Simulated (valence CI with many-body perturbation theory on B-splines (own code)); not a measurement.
Values are calculated unless marked as measured or tabulated.
## A CI+MBPT run for Rn⁸¹⁺

The program does CI of the valence electrons with many-body perturbation theory for a frozen closed Dirac-Fock core.

Command, and the settings that its task file holds:

```sh
python run_cv.py task.json out
```

```
atom Rn  Z=86  mass_number=222  rms_radius_fm=5.6915
core [He]
valence 2s3
avg = 1
basis = S
breit = 1
cap = 10000
capref = 1200
cscale = 1
de = 0.0
dress = 0
eps = 2e-08
extrap = 1
h = 0.27
hh = 1
l2 = 3
lcore = 6
maxit = 60
n2 = 5
natural = 1
nlev = 20
nno = [3, 3, 3, 2, 1]
nroot = 26
nsp = [3, 3, 2, 1, 0]
pt2 = 1
qed = 1
rpa = 1
s1 = 1
s2 = 1
s3 = 1
screen = 1
tol = 2e-05
whole = 1
```

**Question.** What became of the run, and why?

**Answer.** It gave no result: a shell was given more electrons than it holds. The program said: "a valence shell holds more than 4l+2 electrons".
